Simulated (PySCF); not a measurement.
PySCF input file for Al(H)(Et)(OMe) (C3H9AlO), SMILES C[CH2][AlH][O]C, PBE/def2-TZVP. Geometry optimised at ωB97X-D3(BJ)/def2-SVP. The values are those of a single conformer.

```python
import numpy as np
from pyscf import gto, scf, dft, lo
from pyscf.data import radii
from pyscf.prop.polarizability import rks as pol

mol = gto.M(
    atom='''
    Al    0.09580955    0.31136093    0.27762677
    H     0.35668975    1.52495616    1.27226222
    C    -1.02750117    0.42408686   -1.31604506
    C    -1.72027546    1.77919912   -1.52763993
    H    -1.77519393   -0.38942941   -1.26781261
    H    -0.40126245    0.17133980   -2.19233907
    H    -0.99051108    2.60189918   -1.61373682
    H    -2.38450181    2.03425787   -0.68465691
    H    -2.33683409    1.79578237   -2.44210651
    O     0.84662506   -1.17761736    0.62696011
    C     1.69632238   -1.68050832    1.61418635
    H     2.63874742   -2.04535525    1.16717788
    H     1.95773668   -0.92290227    2.37875279
    H     1.22533051   -2.53396764    2.13462208
    ''',
    basis='def2-TZVP',
    charge=0,
    spin=0,
    max_memory=1600,
    verbose=4,
)
mf = dft.RKS(mol, xc='pbe').density_fit(auxbasis='def2-universal-jkfit')
mf.grids.level = 3
mf.conv_tol = 1e-10
mf.max_cycle = 100
mf.kernel()
mf.analyze()

# [left out here: the lines that compute and print the populations, bond orders and multipoles]
```

Log of the run:

```
PySCF version 2.14.0

[INPUT] verbose = 4
[INPUT] num. atoms = 14
[INPUT] num. electrons = 48
[INPUT] charge = 0
[INPUT] spin (= nelec alpha-beta = 2S) = 0
[INPUT] symmetry False subgroup None
[INPUT] Mole.unit = angstrom
[INPUT] Symbol           X                Y                Z      unit          X                Y                Z       unit  Magmom
[INPUT]  1 Al     0.095809550000   0.311360930000   0.277626770000 AA    0.181053809618   0.588386883590   0.524638560148 Bohr   0.0
[INPUT]  2 H      0.356689750000   1.524956160000   1.272262220000 AA    0.674045938940   2.881749494368   2.404227154431 Bohr   0.0
[INPUT]  3 C     -1.027501170000   0.424086860000  -1.316045060000 AA   -1.941695803970   0.801408018427  -2.486964730987 Bohr   0.0
[INPUT]  4 C     -1.720275460000   1.779199120000  -1.527639930000 AA   -3.250849478210   3.362199057867  -2.886821084650 Bohr   0.0
[INPUT]  5 H     -1.775193930000  -0.389429410000  -1.267812610000 AA   -3.354630345690  -0.735914929751  -2.395818610170 Bohr   0.0
[INPUT]  6 H     -0.401262450000   0.171339800000  -2.192339070000 AA   -0.758276134572   0.323785296238  -4.142920414484 Bohr   0.0
[INPUT]  7 H     -0.990511080000   2.601899180000  -1.613736820000 AA   -1.871794664547   4.916876853930  -3.049520626927 Bohr   0.0
[INPUT]  8 H     -2.384501810000   2.034257870000  -0.684656910000 AA   -4.506055364430   3.844190241041  -1.293814049191 Bohr   0.0
[INPUT]  9 H     -2.336834090000   1.795782370000  -2.442106510000 AA   -4.415976428647   3.393536858622  -4.614912470917 Bohr   0.0
[INPUT] 10 O      0.846625060000  -1.177617360000   0.626960110000 AA    1.599889493593  -2.225374289933   1.184782898927 Bohr   0.0
[INPUT] 11 C      1.696322380000  -1.680508320000   1.614186350000 AA    3.205584717170  -3.175700474853   3.050370115511 Bohr   0.0
[INPUT] 12 H      2.638747420000  -2.045355250000   1.167177880000 AA    4.986509935703  -3.865161249941   2.205646531850 Bohr   0.0
[INPUT] 13 H      1.957736680000  -0.922902270000   2.378752790000 AA    3.699586149215  -1.744032530039   4.495191291145 Bohr   0.0
[INPUT] 14 H      1.225330510000  -2.533967640000   2.134622080000 AA    2.315539075974  -4.788504848110   4.033851110649 Bohr   0.0

nuclear repulsion = 213.356992946949
number of shells = 93
number of NR pGTOs = 319
number of NR cGTOs = 215
basis = def2-TZVP
ecp = {}


[settings echo left out]
init E= -437.060925812855
  HOMO = -0.315618271325461  LUMO = -0.0825842257091467  gap/eV = 6.34118
cycle= 1 E= -436.90035844258  delta_E= 0.161  |g|=    1  |ddm|= 2.67
  HOMO = -0.0465346864240496  LUMO = 0.018022594820726  gap/eV = 1.75669
cycle= 2 E= -435.395729130178  delta_E=  1.5  |g|= 2.65  |ddm|= 2.95
  HOMO = -0.192459927389358  LUMO = -0.0367413234569248  gap/eV = 4.23732
cycle= 3 E= -437.063194933894  delta_E= -1.67  |g|= 0.438  |ddm|= 2.56
  HOMO = -0.232450586094517  LUMO = -0.047184951146715  gap/eV = 5.04133
cycle= 4 E= -437.101951717735  delta_E= -0.0388  |g|= 0.206  |ddm|= 0.455
  HOMO = -0.229999767136048  LUMO = -0.0501695869964708  gap/eV = 4.89343
cycle= 5 E= -437.111935140454  delta_E= -0.00998  |g|= 0.0387  |ddm|= 0.175
  HOMO = -0.228052342003488  LUMO = -0.04813418082951  gap/eV = 4.89582
cycle= 6 E= -437.112372674429  delta_E= -0.000438  |g|= 0.0144  |ddm|= 0.0494
  HOMO = -0.228004722997833  LUMO = -0.0482576593680924  gap/eV = 4.89117
cycle= 7 E= -437.112419006073  delta_E= -4.63e-05  |g|= 0.00504  |ddm|= 0.0114
  HOMO = -0.22830555703847  LUMO = -0.0483946973808409  gap/eV = 4.89562
cycle= 8 E= -437.112424750009  delta_E= -5.74e-06  |g|= 0.000806  |ddm|= 0.00356
  HOMO = -0.228295570482958  LUMO = -0.0483490291915623  gap/eV = 4.89659
cycle= 9 E= -437.112424929664  delta_E= -1.8e-07  |g|= 0.000216  |ddm|= 0.000863
  HOMO = -0.2283142755888  LUMO = -0.0483668076867013  gap/eV = 4.89662
cycle= 10 E= -437.112424938967  delta_E= -9.3e-09  |g|= 9.39e-05  |ddm|= 0.000248
  HOMO = -0.228310356789687  LUMO = -0.0483623572550109  gap/eV = 4.89663
cycle= 11 E= -437.112424941288  delta_E= -2.32e-09  |g|= 3.17e-05  |ddm|= 9.79e-05
  HOMO = -0.228308750062096  LUMO = -0.0483612411917233  gap/eV = 4.89662
cycle= 12 E= -437.112424941523  delta_E= -2.35e-10  |g|= 4.68e-06  |ddm|= 2.28e-05
  HOMO = -0.228308681592623  LUMO = -0.048361448568004  gap/eV = 4.89661
cycle= 13 E= -437.112424941524  delta_E= -1.02e-12  |g|= 3.39e-06  |ddm|= 6.48e-06
  HOMO = -0.228308945230951  LUMO = -0.0483613946504967  gap/eV = 4.89662
Extra cycle  E= -437.112424941522  delta_E= 1.48e-12  |g|= 5.4e-06  |ddm|= 6.97e-06
converged SCF energy = -437.112424941522
**** SCF Summaries ****
Total Energy =                        -437.112424941522420
Nuclear Repulsion Energy =             213.356992946949333
One-electron Energy =                -1024.776193864783409
Two-electron Energy =                  374.306775976311656
Two-electron Coulomb Energy =          420.834320655077420
DFT Exchange-Correlation Energy =      -46.527544678765771
[...]
pop of  2 C 4pz           0.00027
pop of  2 C 3dxy          0.00070
pop of  2 C 3dyz          0.00028
pop of  2 C 3dz^2         0.00036
pop of  2 C 3dxz          0.00061
pop of  2 C 3dx2-y2       0.00059
pop of  2 C 4dxy          0.00036
pop of  2 C 4dyz          0.00019
pop of  2 C 4dz^2         0.00038
pop of  2 C 4dxz          0.00026
pop of  2 C 4dx2-y2       0.00011
pop of  2 C 4f-3          0.00017
pop of  2 C 4f-2          0.00009
pop of  2 C 4f-1          0.00005
pop of  2 C 4f+0          0.00002
pop of  2 C 4f+1          0.00084
pop of  2 C 4f+2          0.00003
pop of  2 C 4f+3          0.00045
pop of  3 C 1s            1.99985
pop of  3 C 2s            1.03027
pop of  3 C 3s            0.00197
pop of  3 C 4s            0.00068
pop of  3 C 5s            0.00001
pop of  3 C 2px           1.10670
pop of  3 C 2py           1.05141
pop of  3 C 2pz           1.12681
pop of  3 C 3px           0.00160
pop of  3 C 3py           0.00195
pop of  3 C 3pz           0.00143
pop of  3 C 4px           0.00036
pop of  3 C 4py           0.00045
pop of  3 C 4pz           0.00039
pop of  3 C 3dxy          0.00097
pop of  3 C 3dyz          0.00045
pop of  3 C 3dz^2         0.00069
pop of  3 C 3dxz          0.00090
pop of  3 C 3dx2-y2       0.00038
pop of  3 C 4dxy          0.00018
pop of  3 C 4dyz          0.00006
pop of  3 C 4dz^2         0.00013
pop of  3 C 4dxz          0.00028
pop of  3 C 4dx2-y2       0.00009
pop of  3 C 4f-3          0.00016
pop of  3 C 4f-2          0.00011
pop of  3 C 4f-1          0.00003
pop of  3 C 4f+0          0.00002
pop of  3 C 4f+1          0.00100
pop of  3 C 4f+2          0.00006
pop of  3 C 4f+3          0.00044
pop of  4 H 1s            0.86912
pop of  4 H 2s            0.00352
pop of  4 H 3s            0.00219
pop of  4 H 2px           0.00028
pop of  4 H 2py           0.00031
pop of  4 H 2pz           0.00026
pop of  5 H 1s            0.86928
pop of  5 H 2s            0.00347
pop of  5 H 3s            0.00217
pop of  5 H 2px           0.00031
pop of  5 H 2py           0.00010
pop of  5 H 2pz           0.00045
pop of  6 H 1s            0.88459
pop of  6 H 2s            0.00332
pop of  6 H 3s            0.00225
pop of  6 H 2px           0.00026
pop of  6 H 2py           0.00039
pop of  6 H 2pz           0.00008
pop of  7 H 1s            0.88501
pop of  7 H 2s            0.00331
pop of  7 H 3s            0.00224
pop of  7 H 2px           0.00028
pop of  7 H 2py           0.00012
pop of  7 H 2pz           0.00032
pop of  8 H 1s            0.88057
pop of  8 H 2s            0.00346
pop of  8 H 3s            0.00232
pop of  8 H 2px           0.00021
pop of  8 H 2py           0.00013
pop of  8 H 2pz           0.00039
pop of  9 O 1s            1.99993
pop of  9 O 2s            1.59673
pop of  9 O 3s            0.00227
pop of  9 O 4s            0.00060
pop of  9 O 5s            0.00008
pop of  9 O 2px           1.62492
pop of  9 O 2py           1.72597
pop of  9 O 2pz           1.61498
pop of  9 O 3px           0.00379
pop of  9 O 3py           0.00484
pop of  9 O 3pz           0.00403
pop of  9 O 4px           0.00027
pop of  9 O 4py           0.00078
pop of  9 O 4pz           0.00016
pop of  9 O 3dxy          0.00135
pop of  9 O 3dyz          0.00104
pop of  9 O 3dz^2         0.00104
pop of  9 O 3dxz          0.00153
pop of  9 O 3dx2-y2       0.00112
pop of  9 O 4dxy          0.00024
pop of  9 O 4dyz          0.00011
pop of  9 O 4dz^2         0.00012
pop of  9 O 4dxz          0.00009
pop of  9 O 4dx2-y2       0.00022
pop of  9 O 4f-3          0.00013
pop of  9 O 4f-2          0.00024
pop of  9 O 4f-1          0.00012
pop of  9 O 4f+0          0.00008
pop of  9 O 4f+1          0.00016
pop of  9 O 4f+2          0.00013
pop of  9 O 4f+3          0.00017
pop of  10 C 1s           1.99985
pop of  10 C 2s           1.01220
pop of  10 C 3s           0.00289
pop of  10 C 4s           0.00116
pop of  10 C 5s           0.00010
pop of  10 C 2px          1.01553
pop of  10 C 2py          1.09395
pop of  10 C 2pz          0.96942
pop of  10 C 3px          0.00364
pop of  10 C 3py          0.00270
pop of  10 C 3pz          0.00484
pop of  10 C 4px          0.00038
pop of  10 C 4py          0.00055
pop of  10 C 4pz          0.00038
pop of  10 C 3dxy         0.00164
pop of  10 C 3dyz         0.00206
pop of  10 C 3dz^2        0.00223
pop of  10 C 3dxz         0.00177
pop of  10 C 3dx2-y2      0.00200
pop of  10 C 4dxy         0.00009
pop of  10 C 4dyz         0.00011
pop of  10 C 4dz^2        0.00006
pop of  10 C 4dxz         0.00015
pop of  10 C 4dx2-y2      0.00009
pop of  10 C 4f-3         0.00013
pop of  10 C 4f-2         0.00091
pop of  10 C 4f-1         0.00019
pop of  10 C 4f+0         0.00003
pop of  10 C 4f+1         0.00009
pop of  10 C 4f+2         0.00066
pop of  10 C 4f+3         0.00009
pop of  11 H 1s           0.88344
pop of  11 H 2s           0.00407
pop of  11 H 3s           0.00259
pop of  11 H 2px          0.00049
pop of  11 H 2py          0.00017
pop of  11 H 2pz          0.00031
pop of  12 H 1s           0.89852
pop of  12 H 2s           0.00416
pop of  12 H 3s           0.00255
pop of  12 H 2px          0.00016
pop of  12 H 2py          0.00051
pop of  12 H 2pz          0.00040
pop of  13 H 1s           0.88340
pop of  13 H 2s           0.00407
pop of  13 H 3s           0.00259
pop of  13 H 2px          0.00030
pop of  13 H 2py          0.00046
pop of  13 H 2pz          0.00021
 [note: PySCF takes these on meta-Lowdin orbitals]
 ** Mulliken atomic charges  **
charge of    0Al =      0.80148
charge of    1H =     -0.15816
charge of    2C =     -0.49726
charge of    3C =     -0.32981
charge of    4H =      0.12432
charge of    5H =      0.12421
charge of    6H =      0.10911
charge of    7H =      0.10871
charge of    8H =      0.11292
charge of    9O =     -0.58724
charge of   10C =     -0.11990
charge of   11H =      0.10894
charge of   12H =      0.09370
charge of   13H =      0.10897
Dipole moment(X, Y, Z, Debye): -0.00387,  0.00093, -0.01630
Mulliken charges [ 0.3865 -0.0968 -0.3686 -0.3508  0.1227  0.121   0.1174  0.1164  0.1185
 -0.2907 -0.206   0.1129  0.1046  0.1129] spin [0. 0. 0. 0. 0. 0. 0. 0. 0. 0. 0. 0. 0. 0.]
lowdin charges [ 0.1893 -0.1067 -0.4306 -0.3382  0.1541  0.1542  0.1228  0.1224  0.116
  0.0881 -0.3847  0.1054  0.1025  0.1054] spin [0. 0. 0. 0. 0. 0. 0. 0. 0. 0. 0. 0. 0. 0.]
meta_lowdin charges [ 0.8015 -0.1582 -0.4973 -0.3298  0.1243  0.1242  0.1091  0.1087  0.1129
 -0.5872 -0.1199  0.1089  0.0937  0.109 ] spin [0. 0. 0. 0. 0. 0. 0. 0. 0. 0. 0. 0. 0. 0.]
IAO charges [ 0.9707 -0.2192 -0.632  -0.4123  0.1527  0.1525  0.1371  0.1367  0.1418
 -0.6207 -0.2     0.1368  0.1189  0.1369] spin [0. 0. 0. 0. 0. 0. 0. 0. 0. 0. 0. 0. 0. 0.]
bond order Al1-H2: Mayer 0.924, Wiberg (Lowdin) 0.915
bond order Al1-C3: Mayer 0.978, Wiberg (Lowdin) 1.092
bond order Al1-C4: Mayer 0.032, Wiberg (Lowdin) 0.194
bond order C3-C4: Mayer 1.004, Wiberg (Lowdin) 1.325
bond order Al1-H5: Mayer 0.024, Wiberg (Lowdin) 0.111
bond order C3-H5: Mayer 0.929, Wiberg (Lowdin) 0.829
bond order Al1-H6: Mayer 0.026, Wiberg (Lowdin) 0.112
bond order C3-H6: Mayer 0.928, Wiberg (Lowdin) 0.828
bond order C4-H7: Mayer 0.968, Wiberg (Lowdin) 0.904
bond order C4-H8: Mayer 0.968, Wiberg (Lowdin) 0.904
bond order C4-H9: Mayer 0.961, Wiberg (Lowdin) 0.908
bond order Al1-O10: Mayer 1.240, Wiberg (Lowdin) 1.577
bond order Al1-C11: Mayer 0.047, Wiberg (Lowdin) 0.210
bond order O10-C11: Mayer 0.996, Wiberg (Lowdin) 1.573
bond order C11-H12: Mayer 0.964, Wiberg (Lowdin) 0.939
bond order C11-H13: Mayer 0.958, Wiberg (Lowdin) 0.931
bond order C11-H14: Mayer 0.964, Wiberg (Lowdin) 0.939
dipole / D [-0.0039  0.0009 -0.0163] traceless quadrupole (Buckingham) / D A [[ 3.2176  0.1488 -1.017 ]
 [ 0.1488 -3.8114 -3.8022]
 [-1.017  -3.8022  0.5939]]
ESP charges [ 0.887  -0.2921 -0.3202 -0.0835  0.0572  0.0616  0.0119  0.0172  0.0487
 -0.5442 -0.0042  0.0647  0.0315  0.0644]
Isotropic polarizability 70.649387162
Polarizability anisotropy 2.47620242012
 [note: PySCF takes this from the diagonal elements only, so it depends on the orientation; the off-diagonal elements are large here (xy -9.71, xz 11.54, yz -6.66 bohr^3) and the true anisotropy is much larger]
```

Self-consistency was reached.
